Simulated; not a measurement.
Results of a calculation; reference values are marked as such.
Species: K I. Configuration: [Ar] 4s1.

Level of theory: Dirac Kohn-Sham, PBE, spin-unpolarised, spherical densities, point nucleus; speed of light set to 171.295 atomic units (1.25 times the physical value, a model run) (a radial shooting solver on a logarithmic mesh with Libxc functionals).

Energy parts (hartree):
total: -601.22612
kinetic: 603.64573
electron-nucleus: -1429.71660
Hartree: 258.14992
exchange-correlation: -33.30517

Orbitals (lengths in bohr, moments of r in powers of bohr; <r^-3> diverges for s and p1/2; r(max) is where P^2 peaks; r(90%) holds 90 % of the orbital's charge):
orbital,occ.,eigenvalue (hartree),r(90%),<r^-3>,<r^2>,r(max),small-component weight
1s1/2,2,-129.1994,0.145,-,0.008871,0.05320,2.94e-03
2s1/2,2,-12.94719,0.606,-,0.1789,0.3189,4.82e-04
2p1/2,2,-10.33545,0.578,-,0.1518,0.2621,4.69e-04
2p3/2,4,-10.26767,0.580,152.6,0.1530,0.2634,4.66e-04
3s1/2,2,-1.29471,1.92,-,1.871,1.079,8.65e-05
3p1/2,2,-0.69595,2.24,-,2.438,1.154,6.91e-05
3p3/2,4,-0.68970,2.24,14.17,2.458,1.158,6.87e-05
4s1/2,1,-0.08512,7.62,-,29.08,4.174,6.12e-06

The highest occupied level is 4s1/2 at -2.316 eV. The density falls to 0.001 e/bohr^3 at r = 4.39 bohr.

The calculation behind this needed 0.1 s of wall time on one thread (processor not recorded).
